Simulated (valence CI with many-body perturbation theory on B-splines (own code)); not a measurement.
## Which ion has this spectrum?

A relativistic CI+MBPT calculation for an atom or ion with 39 electrons gives these levels (eV):

```tsv
J	Parity	E	g
3/2	even	0.00	0.76
5/2	even	115.79	1.06
3/2	even	119.22	1.15
9/2	even	122.43	1.02
7/2	even	122.91	1.03
1/2	even	122.93	1.76
5/2	even	138.84	1.19
7/2	even	237.12	1.14
9/2	even	240.75	1.12
3/2	even	243.46	1.09
5/2	even	245.50	1.34
1/2	even	245.51	1.56
11/2	even	246.77	1.08
7/2	even	252.14	1.07
```

The energies are calculated, and their last digits are not significant.

**Question.** Which is it?
A. Lr64+
B. Db66+
C. Bh68+
D. Sg67+

**Answer.** D. Sg67+, ground level (4d3/2^3) J=3/2.

Timing: the run behind this took 28 s of wall time on one thread of Intel Xeon at 2.3 GHz. The host was shared with other jobs, which can slow a run.
